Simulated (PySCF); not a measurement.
**Ionisation energy along the 35-electron series**

Calculated with PySCF 2.14 and a two-component X2C-1e Hamiltonian (Gaussian nucleus, no Breit or QED terms), each ion in its own even-tempered basis scaled to its charge; GMP2 freezes [Ne] and drops the highest virtual spinors. Values in eV. NIST values: (m) measured, (s) semi-empirical, (t) theoretical.

| ion | configuration | GHF (screened spin-orbit) | GMP2 (screened spin-orbit) | NIST |
| --- | --- | --- | --- | --- |
| Md⁶⁶⁺ | [Ar] 3d10 4s2 4p5 | 4792.1 | 4793.6 | 4800 ± 40 (t) |
| No⁶⁷⁺ | [Ar] 3d10 4s2 4p5 | 4924.7 | 4926.1 | 4930 ± 40 (t) |
| Lr⁶⁸⁺ | [Ar] 3d10 4s2 4p5 | 5063.4 | 5064.8 | 5070 ± 50 (t) |

Between Z = 101 and Z = 103 the GMP2 (screened spin-orbit) value grows as Z to the power 2.81.
